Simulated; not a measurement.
Calculated with an electronic-structure code (gas phase, PBE0-D4/def2-TZVP geometries, no zero-point term in ΔE). CCSD(T)/CBS is the MP2 limit (def2-TZVPP, def2-QZVPP) plus CCSD(T) − MP2 in def2-TZVPP, frozen cores. DFT in def2-TZVPP. def2 core potentials past Kr. For Ge, I outer-core shells are correlated without core-valence functions, which leaves a few kJ/mol of doubt a bond. Scalar relativity is left out up to krypton. Each species was taken in one conformer, which may not be the lowest.

`CC(C)(C)I` + `[CH3][GeH]([NH2])[F]` → `[CH3][GeH]([F])[NH]C(C)(C)C` + HI  (substitution at a C–I bond)

```json
{"level": "ωB97M-V", "ΔE (eV)": "0.23"}
{"level": "RPA@PBE/def2-TZVPP", "ΔE (eV)": "0.21"}
```

(1) What does CCSD(T)/CBS give? (Best estimate.)

Largest T1 diagnostic among the species: 0.011.

Results:

(1) The program gave: +0.33 eV. The listed levels differ from it by -0.10, -0.12 eV.

At CCSD(T), def2-SVP lies −0.34 eV from the extrapolated value and def2-TZVPP −0.08 eV. From BLYP to BHLYP (50 % exact exchange), in def2-TZVPP and without D4, ΔE moves by −0.11 eV. The D4 term adds −0.07 eV with B3LYP and −0.05 eV with PBE0; it sums over pairs of atoms, weighted by their polarisabilities, and B3LYP, whose exchange is more repulsive, gets the larger term.

B3LYP here is the variant with VWN-RPA as its local correlation; programs differ in this.

CCSD(T)/CBS has its own doubt, a few kJ/mol and more with outer-core shells, so smaller differences from it don't rank the levels.

Wall times of runs on species here (2 to 22 atoms): PBE0-D4/def2-TZVPP single point (4 runs), 0.35 to 3.3 s each on 2 to 6 threads, plus one NVIDIA H100 GPU for 2 of the runs; PBE0-D4/def2-TZVP vibrational analysis (3 runs), 3.6 s to 2.2 min each on 2 to 4 threads, plus one NVIDIA H100 GPU for one of the runs. They ran on AMD EPYC 7R13 or Arm Neoverse V1 (where recorded). Some hosts and some GPUs were shared, and the program was a development build.
